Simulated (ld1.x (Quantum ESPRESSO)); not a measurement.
# Pseudopotential generation for Ra: TM, PBE, scalar-relativistic.

radium, norm-conserving Troullier–Martins (Kleinman–Bylander form), made with ld1.x (Quantum ESPRESSO) 7.5 (PBE, scalar-relativistic). Core [Rn], reference 6d1 7s1 7p0. Waves: 7p (bound, empty): rc 3.40 bohr; 6d (bound): rc 4.20 bohr; 7s (bound): rc 4.32 bohr. Local part: the s channel. Core correction: a·sin(br)/r model core inside 1.85 bohr.

Task: Estimate the cutoffs (Ry, on a coarse ladder) from which the occupation-weighted sum of valence levels, in a spherical-Bessel basis at the reference potential, stays within 10 and 1 mRy of its value at 400 Ry.

Result: 6 Ry and 8 Ry. The cutoffs count occupied waves only; the empty 7p level needs 21 Ry at the loose tolerance.

Task: Does the potential have ghost states?

Result: Ghost state, extra bound levels that the all-electron valence spectrum of the same l lacks: p at -20.3 eV. A true bound ghost makes a file unfit for plane-wave use.

Task: Tests: 6d0 7s2 7p0; 6d0 7s1 7p0; 6d0 7s1.5 7p0; 6d0 7s0 7p1; 6d0 7s1 7p1; 6d0 7s0 7p2; 6d0.5 7s1.5 7p0. Which has the largest error in its energy relative to the reference configuration, and how large is it?

Result: 6d0 7s0 7p1, with -76 meV (all-electron minus pseudo) on +6.52 eV.

Timing: the run behind this took 2 s of wall time on one thread (processor not recorded).
